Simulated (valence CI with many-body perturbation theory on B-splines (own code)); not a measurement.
**E1 line list for Ts⁸⁶⁺**

Calculated by relativistic CI+MBPT: three valence electrons over a frozen Dirac-Fock core [Ar] 3d10, a basis of 11 s, 11 p, 9 d, 7 f, 5 g, 2 h, 1 i functions for each j, with the one-electron correlation potential Σ1 (screened to all orders), the two-electron term Σ2, the three-electron term Σ3, Breit, model QED; selected single and double excitations, second order for the rest (own B-spline code, finite nucleus).

No measured spectrum was set against this ion. As an estimate, large intervals hold to a few tenths of a per cent, small ones and those within an open d or f shell to about a per cent. The list stops below the first excitations out of the core. The start configuration was taken from a lighter ion of the sequence.

Lines 51 to 100 of 275 in falling wavelength, among levels below 3459.0 eV, chosen from the strongest by gf and those to the six lowest levels. Wavelengths and rates use the calculated energies. Electric multipoles are in the length gauge, E1 and E2 with the static RPA response of the core. Weak lines are less certain than strong ones. Lines between different terms over intervals too small for the method are left out, as are lines whose strength nearly cancels. The highest levels of a list are the least certain.

Levels are named by their leading jj configuration (3d3/2^4 stands for four electrons in 3d with j = 3/2), which in mixed levels can hold well under half, so a name can repeat and another be missing. Letters in brackets count levels of one name in rising energy.

| λ vac (nm) | Upper | Lower | A (s⁻¹) | S (a.u.) |
| --- | --- | --- | --- | --- |
| 5.077 | (4p1/2 4p3/2 4d3/2) J=5/2 [b] | (4s 4p3/2 4d3/2) J=7/2 | 1.27e+11 | 4.92e-02 |
| 4.957 | (4p1/2^2 4f5/2) J=5/2 | (4s 4p1/2 4f5/2) J=5/2 [a] | 2.18e+10 | 7.87e-03 |
| 4.952 | (4p1/2 4p3/2 4d3/2) J=3/2 [b] | (4s 4p3/2 4d3/2) J=5/2 [a] | 8.21e+10 | 1.97e-02 |
| 4.948 | (4p1/2^2 4f7/2) J=7/2 | (4s 4p1/2 4f7/2) J=7/2 [a] | 1.03e+10 | 4.93e-03 |
| 4.941 | (4p1/2^2 4d5/2) J=5/2 | (4s 4p1/2 4d5/2) J=5/2 [a] | 1.92e+10 | 6.87e-03 |
| 4.901 | (4p1/2^2 4d3/2) J=3/2 | (4s 4p1/2 4d3/2) J=3/2 [a] | 5.24e+10 | 1.22e-02 |
| 4.858 | (4p1/2 4p3/2 4d3/2) J=1/2 [b] | (4s 4p3/2 4d3/2) J=3/2 [a] | 6.92e+10 | 7.83e-03 |
| 4.796 | (4p1/2^2 4p3/2) J=3/2 | (4s 4p1/2 4p3/2) J=3/2 [a] | 4.39e+10 | 9.56e-03 |
| 4.509 | (4s 4p1/2 4d3/2) J=3/2 [a] | (4s 4p1/2 4p3/2) J=3/2 [b] | 5.97e+10 | 1.08e-02 |
| 4.392 | (4p1/2 4p3/2 4d3/2) J=3/2 [a] | (4p1/2 4p3/2^2) J=1/2 | 2.83e+10 | 4.74e-03 |
| 4.332 | (4s 4p3/2 4d3/2) J=5/2 [a] | (4s 4p3/2^2) J=3/2 | 1.90e+10 | 4.59e-03 |
| 4.282 | (4s 4d3/2^2) J=3/2 | (4s 4p3/2 4d3/2) J=5/2 [b] | 4.38e+10 | 6.79e-03 |
| 4.241 | (4s 4p1/2 4d3/2) J=5/2 | (4s 4p1/2 4p3/2) J=3/2 [b] | 1.82e+10 | 4.11e-03 |
| 4.228 | (4p1/2 4p3/2 4d3/2) J=5/2 [a] | (4p1/2 4p3/2^2) J=5/2 | 8.58e+10 | 1.92e-02 |
| 4.201 | (4s 4p1/2 4d3/2) J=3/2 [a] | (4s 4p1/2 4p3/2) J=5/2 | 1.98e+10 | 2.90e-03 |
| 4.163 | (4p1/2 4p3/2 4d3/2) J=3/2 [a] | (4p1/2 4p3/2^2) J=5/2 | 5.28e+10 | 7.51e-03 |
| 4.125 | (4p1/2 4p3/2 4d3/2) J=3/2 [a] | (4p1/2 4p3/2^2) J=3/2 | 5.49e+10 | 7.61e-03 |
| 4.057 | (4p1/2 4p3/2 4d3/2) J=7/2 | (4p1/2 4p3/2^2) J=5/2 | 2.44e+10 | 6.44e-03 |
| 4.039 | (4p1/2^2 4d3/2) J=3/2 | (4p1/2^2 4p3/2) J=3/2 | 1.08e+11 | 1.41e-02 |
| 4.022 | (4s 4d3/2^2) J=5/2 | (4s 4p3/2 4d3/2) J=3/2 [b] | 4.17e+10 | 8.04e-03 |
| 3.968 | (4s 4p1/2 4d3/2) J=3/2 [a] | (4s 4p1/2 4p3/2) J=3/2 [a] | 2.31e+10 | 2.85e-03 |
| 3.966 | (4s 4p1/2 4d3/2) J=5/2 | (4s 4p1/2 4p3/2) J=5/2 | 7.69e+10 | 1.42e-02 |
| 3.922 | (4s 4p3/2 4d3/2) J=3/2 [b] | (4s 4p3/2^2) J=3/2 | 4.99e+10 | 5.95e-03 |
| 3.912 | (4s 4p1/2 4d3/2) J=1/2 | (4s 4p1/2 4p3/2) J=3/2 [b] | 9.64e+09 | 5.69e-04 |
| 3.869 | (4p1/2^2 4f5/2) J=5/2 | (4p1/2^2 4d5/2) J=5/2 | 3.39e+10 | 5.82e-03 |
| 3.868 | (4s 4p3/2 4d3/2) J=3/2 [a] | (4s 4p3/2^2) J=5/2 | 6.36e+10 | 7.26e-03 |
| 3.849 | (4s 4p1/2 4f5/2) J=7/2 | (4s 4p1/2 4d5/2) J=7/2 | 2.92e+10 | 6.58e-03 |
| 3.848 | (4s 4p1/2 4d3/2) J=3/2 [b] | (4s 4p1/2 4p3/2) J=3/2 [b] | 1.37e+10 | 1.54e-03 |
| 3.797 | (4s 4d3/2^2) J=3/2 | (4s 4p3/2 4d3/2) J=3/2 [a] | 4.79e+10 | 5.18e-03 |
| 3.767 | (4s^2 4d3/2) J=3/2 | (4s^2 4p3/2) J=3/2 | 5.01e+10 | 5.28e-03 |
| 3.761 | (4s 4p3/2 4d3/2) J=7/2 | (4s 4p3/2^2) J=5/2 | 1.79e+10 | 3.75e-03 |
| 3.758 | (4s 4p1/2 4d3/2) J=5/2 | (4s 4p1/2 4p3/2) J=3/2 [a] | 1.44e+09 | 2.27e-04 |
| 3.751 | (4s 4d3/2^2) J=5/2 | (4s 4p3/2 4d3/2) J=7/2 | 2.84e+10 | 4.43e-03 |
| 3.706 | (4p1/2 4p3/2 4d3/2) J=5/2 [b] | (4p1/2 4p3/2^2) J=3/2 | 2.77e+10 | 4.17e-03 |
| 3.685 | (4p1/2 4p3/2 4d3/2) J=1/2 [b] | (4p1/2 4p3/2^2) J=3/2 | 1.03e+11 | 5.10e-03 |
| 3.666 | (4s 4d3/2^2) J=5/2 | (4s 4p3/2 4d3/2) J=5/2 [a] | 4.45e+10 | 6.50e-03 |
| 3.621 | (4s 4p1/2 4d3/2) J=3/2 [b] | (4s 4p1/2 4p3/2) J=5/2 | 1.56e+09 | 1.46e-04 |
| 3.498 | (4s 4p1/2 4d3/2) J=1/2 | (4s 4p1/2 4p3/2) J=3/2 [a] | 2.06e+10 | 8.68e-04 |
| 3.447 | (4s 4p1/2 4d3/2) J=3/2 [b] | (4s 4p1/2 4p3/2) J=3/2 [a] | 4.32e+10 | 3.49e-03 |
| 3.173 | (4s 4p1/2 4f7/2) J=7/2 [b] | (4s 4p1/2 4d5/2) J=5/2 [b] | 7.21e+11 | 9.10e-02 |
| 3.169 | (4s 4p1/2 4f7/2) J=5/2 | (4s 4p1/2 4d5/2) J=3/2 | 8.59e+11 | 8.10e-02 |
| 3.149 | (4s 4p1/2 4f7/2) J=5/2 | (4s 4p1/2 4d5/2) J=5/2 [b] | 1.34e+11 | 1.24e-02 |
| 3.139 | (4s^2 4f7/2) J=7/2 | (4s^2 4d5/2) J=5/2 | 8.99e+11 | 1.10e-01 |
| 3.136 | (4p1/2^2 4f7/2) J=7/2 | (4p1/2^2 4d5/2) J=5/2 | 6.94e+11 | 8.44e-02 |
| 3.133 | (4s 4p1/2 4f7/2) J=7/2 [a] | (4s 4p1/2 4d5/2) J=5/2 [a] | 8.08e+11 | 9.82e-02 |
| 3.126 | (4s 4p1/2 4f7/2) J=9/2 | (4s 4p1/2 4d5/2) J=7/2 | 6.91e+11 | 1.04e-01 |
| 3.090 | (4s 4p1/2 4f7/2) J=7/2 [b] | (4s 4p1/2 4d5/2) J=7/2 | 1.00e+11 | 1.17e-02 |
| 2.463 | (4s 4p1/2 4f5/2) J=5/2 [a] | (4s 4p1/2 4d3/2) J=3/2 [b] | 5.52e+10 | 2.44e-03 |
| 2.458 | (4s 4p1/2 4d5/2) J=5/2 [a] | (4s 4p1/2 4p3/2) J=3/2 [b] | 3.12e+10 | 1.37e-03 |
| 2.424 | (4s 4p3/2 4d5/2) J=3/2 [a] | (4s 4p3/2^2) J=3/2 | 1.20e+12 | 3.39e-02 |

Cost: the calculation behind this took 78 s on one thread of Intel Xeon 6975P-C (Granite Rapids). The host was shared with other jobs, which can slow a run.
